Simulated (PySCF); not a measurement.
**Partial charges of Ag(PMe2H)H**

Ag(PMe2H)H, C2H8AgP (singlet state).
Structure used (PBE0-D3(BJ)/def2-SVP), in Å, numbered top down from 1:
```
atom  x, y, z in Å
Ag1   -0.777    0.158   -2.468
P2    -0.512    0.106   -0.063
C3     0.046   -1.486    0.654
C4     0.650    1.340    0.637
H5    -1.671    0.359    0.719
H6    -0.683   -2.269    0.404
H7     0.163   -1.430    1.746
H8     1.008   -1.761    0.197
H9     1.639    1.194    0.179
H10    0.303    2.350    0.377
H11    0.738    1.253    1.730
H12   -0.901    0.186   -4.111
```

Density: PBE0/pcSseg-1 (def2-TZVP on Ag) (PySCF); schemes: Mulliken and ESP-fitted. Geometry: PBE0-D3(BJ)/def2-SVP; no solvent, vibrations or thermal averaging. Atoms past krypton carry effective core potentials; spin–orbit coupling is left out.

Question: Atoms with like bonding are taken together and averaged. For which atoms does the sign change between the 2 schemes (beyond +0.03 e in one, beyond −0.03 e in another)?

Answer: H5. Atomic charges aren't observables, and each scheme defines them in its own way.

Question: At which atom do the 2 schemes differ most?

Answer: At P2: from +0.154 (Mulliken) to +0.617 e (ESP-fitted), 0.463 e apart.

Question: Give the atomic charges in each scheme.

Answer: In e; atoms taken as equivalent share a row and are averaged (×n: the atom named and its like, n in all):

```tsv
atom	environment	Mulliken	ESP-fitted
Ag1	silver bonded to P and H	-0.083	-0.192
P2	phosphorus bonded to Ag, 2 C and H	+0.154	+0.617
C3/C4	carbon bonded to P and 3 H	-0.489	-0.464
H5	hydrogen on P2	+0.087	-0.058
H6 (×6)	hydrogen on C3	+0.163	+0.134
H12	hydrogen on Ag1	-0.157	-0.246
```

Mean size of the charges over all atoms: ESP-fitted 0.237 e, Mulliken 0.203 e. Each set sums to the total charge, 0, to within 0.001 e. The ESP scheme fits charges at the nuclei, held to the total charge, to the electrostatic potential on points at 1.4 to 2.0 times the van der Waals radii. The Mulliken scheme counts on each atom the diagonal of the density matrix times the overlap matrix over that atom's basis functions.

Question: How many electrons does the Mulliken scheme count on C3?

Answer: Its own charge is -0.489 e, so Z − q = 6.489.

Question: Sum the charges by element, for elements with more than one atom.

Answer: 
| element | atoms | Mulliken | ESP-fitted |
| --- | --- | --- | --- |
| C | 2 | -0.978 | -0.927 |
| H | 8 | +0.907 | +0.503 |

Run time: the PBE0/pcSseg-1 Ag:def2-TZVP NMR shielding run behind this (12 atoms in its input) took 15 s of wall time on one thread (processor not recorded).
